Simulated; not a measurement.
Single points on GeH2Me(OiPr) (C4H12GeO).

```yaml
crystal:
  periodic: [false, false, false]
  atoms:
    - {symbol: Ge, position_ang: [0.406856, 1.625462, 0.422030]}
    - {symbol: H, position_ang: [0.549752, 1.579093, 1.961291]}
    - {symbol: H, position_ang: [1.810019, 1.717728, -0.224860]}
    - {symbol: C, position_ang: [-0.782545, 3.047385, -0.141159]}
    - {symbol: H, position_ang: [-1.778254, 2.893401, 0.299918]}
    - {symbol: H, position_ang: [-0.878603, 3.043452, -1.236532]}
    - {symbol: H, position_ang: [-0.399439, 4.026187, 0.181755]}
    - {symbol: O, position_ang: [-0.364206, 0.127854, -0.171608]}
    - {symbol: C, position_ang: [0.334136, -1.095442, -0.259522]}
    - {symbol: C, position_ang: [-0.427501, -1.980332, -1.229283]}
    - {symbol: C, position_ang: [0.488551, -1.742898, 1.109161]}
    - {symbol: H, position_ang: [1.349812, -0.918591, -0.676188]}
    - {symbol: H, position_ang: [-1.443530, -2.167249, -0.846902]}
    - {symbol: H, position_ang: [0.079071, -2.947380, -1.369974]}
    - {symbol: H, position_ang: [-0.518022, -1.483799, -2.206501]}
    - {symbol: H, position_ang: [1.059355, -1.098297, 1.795935]}
    - {symbol: H, position_ang: [-0.502458, -1.920604, 1.556272]}
    - {symbol: H, position_ang: [1.016998, -2.705970, 1.036157]}
basis:
  gaussian: {orbitals: def2-TZVP, initial_orbitals: start.molden}
hamiltonian: {xc: pbe0, dispersion: d4}
scf: {omitted_lower_state_checks: [starts]}
output: {orbitals: {seedname: orbitals}}
```

The file start.molden holds the orbitals of an earlier run on this structure, at another level or in another basis.

```sh
$ dft run in.yaml --threads 4 --pin off --events-out ev --progress --plain --max-ram 4787MiB
```

Output, abridged:

```
Functional definition: PBE0
1800 factors; their error is unknown
mean field evaluation 1: about -62893.7746 eV, gradient 1.6e2 eV
mean field evaluation 2: about -62897.2707 eV, gradient 4.1e0 eV
mean field evaluation 4: about -62897.5646 eV, gradient 5.6e-1 eV
mean field evaluation 8: about -62897.5650 eV, gradient 1.2e-5 eV
mean field -62897.56504762 eV, -2311.4428819993 hartree, gradient 1.2e-5 eV, S^2 0.000000; 0 other end points of the search recorded, 0 dependent functions left out
reference -62897.56508784 eV, -2311.4428834773 hartree; 38, 38 occupied and 237, 237 virtual orbitals, 1800 factors
Total energy: -62897.88022168 eV, -2311.4544644321 hartree
Checks for a lower state left out: starts
```

Run time 6 s (4 threads of Arm Neoverse V1 on a shared host), peak host memory 0.96 GiB.

First input, but with `gaussian: {orbitals: def2-SVP, initial_orbitals: start.molden}`, `hamiltonian: {xc: pbe, dispersion: d4}` (abridged; 2 s):

```
Functional definition: PBE
mean field -62880.75981429 eV, -2310.8253010653 hartree, gradient 1.7e-5 eV, S^2 0.000000
Total energy: -62881.13086838 eV, -2310.8389370517 hartree
Checks for a lower state left out: starts
```

As the first input, with `correlation: {method: mp2}` and without the key `hamiltonian` (abridged; 6 s):

```
Functional definition: HF
mean field -62825.65738811 eV, -2308.8003242529 hartree, gradient 3.3e-6 eV, S^2 0.000000
14 core orbitals not correlated: weight in the atoms' cores, before any rotation towards them, 1.000 or more for the frozen orbitals, at most 0.000 for the correlated occupied ones
second order -31.95210181 eV of doubles, -0.00000000 eV of singles
Total energy: -62857.60948992 eV, -2309.9745423366 hartree
Checks for a lower state left out: starts
```

The first input with `gaussian: {orbitals: 6-31G}`, `hamiltonian: {xc: hf}` (abridged; 0.8 s):

```
Functional definition: HF
mean field -62811.11252974 eV, -2308.2658105668 hartree, gradient 1.1e-5 eV, S^2 0.000000
Total energy: -62811.11252974 eV, -2308.2658105668 hartree
Checks for a lower state left out: starts
```

First input, but with `hamiltonian: {xc: pbe}`, `correlation: {method: rpa}` and without the key `output` (abridged; 10 s):

```
Functional definition: PBE
mean field -62895.14252072 eV, -2311.3538557777 hartree, gradient 2.4e-6 eV, S^2 0.000000
14 core orbitals not correlated: weight in the atoms' cores, before any rotation towards them, 1.000 or more for the frozen orbitals, at most 0.000 for the correlated occupied ones
Total energy: -62875.74287354 eV, -2310.6409318933 hartree
Checks for a lower state left out: starts
```

As the first input, with `gaussian: {orbitals: def2-SVP, initial_orbitals: start.molden}`, `correlation: {method: ccsd_t}` and without the key `hamiltonian` (abridged; 58 s):

```
Functional definition: HF
mean field -62811.32192400 eV, -2308.2735056640 hartree, gradient 2.0e-6 eV, S^2 0.000000
14 core orbitals not correlated: weight in the atoms' cores, before any rotation towards them, 1.000 or more for the frozen orbitals, at most 0.000 for the correlated occupied ones
second order -27.20460075 eV of doubles, -0.00000000 eV of singles
cycle   1  -28.07686959 eV  change   -8.7e-1 eV  update   1.2e-1
cycle   2  -28.84982066 eV  change   -7.7e-1 eV  update   3.4e-2
cycle   3  -29.00931212 eV  change   -1.6e-1 eV  update   1.7e-2
cycle   4  -29.00516737 eV  change    4.1e-3 eV  update   3.6e-3
cycle   5  -29.00648062 eV  change   -1.3e-3 eV  update   1.5e-3
cycle   6  -29.00662280 eV  change   -1.4e-4 eV  update   4.3e-4
cycle   7  -29.00640330 eV  change    2.2e-4 eV  update   1.8e-4
cycle   8  -29.00640085 eV  change    2.4e-6 eV  update   5.9e-5
perturbative correction -0.82430275 eV, -0.0302925672 hartree
Total energy: -62841.15262760 eV, -2309.3697638011 hartree
Checks for a lower state left out: starts
```

As the first input, with `hamiltonian: {xc: {name: wB97M-V}}` (abridged; 16 s):

```
Functional definition: wB97M-V
mean field -62905.71097709 eV, -2311.7422393858 hartree, gradient 2.2e-5 eV, S^2 0.000000
Total energy: -62905.71103937 eV, -2311.7422416745 hartree
Checks for a lower state left out: starts
```

Geometry: PBE0-D4/def2-SVP.

The 6-31G sets use Cartesian d functions. Correlated methods freeze 14 core orbitals; core or outer-core shells of Ge are correlated, in sets that lack core-valence functions.
